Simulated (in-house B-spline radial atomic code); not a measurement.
Removal energies of one electron outside the 1s2 core along the 3-electron series, with the parts due to correlation (partial-wave tail included) and to Breit and QED terms, both contained in the total; recoil is left out. Computed with an all-electron radial atomic-structure program (B-spline basis): frozen-core Dirac-Hartree-Fock with a screened correlation potential.

For ions that NIST doesn't list, the configuration is carried over from the isoelectronic series.

```tsv
ion	Z	removal energy of 2s1/2 (eV)	correlation part of 2s1/2 (eV)	Breit and QED part of 2s1/2 (eV)	removal energy of 3s1/2 (eV)	correlation part of 3s1/2 (eV)	Breit and QED part of 3s1/2 (eV)
Hs105+	108	49650.9	0.3084	-159.81	20846.8	0.10617	-43.938
Mt106+	109	50924.3	0.31331	-166.38	21350.6	0.10833	-45.516
Ds107+	110	52231	0.31787	-173.15	21865.7	0.11052	-47.135
Rg108+	111	53573.3	0.32191	-180.11	22392.9	0.11258	-48.805
Cn109+	112	54949.4	0.32552	-187.34	22931.7	0.11454	-50.499
Fl111+	114	57813.1	0.33336	-202.53	24046.9	0.11883	-53.982
Mc112+	115	59305.1	0.35806	-210.49	24624.6	0.12723	-55.772
Lv113+	116	60836.7	0.39049	-218.76	25215.7	0.13861	-57.574
Ts114+	117	62412.9	0.39837	-227.29	25821.4	0.1422	-59.402
Og115+	118	64034.3	0.40699	-236.1	26442.1	0.14612	-61.241
```

Timing: 9 timed runs behind this needed 5.6 to 17 s of wall time each (median 10 s), on one thread (processor not recorded).
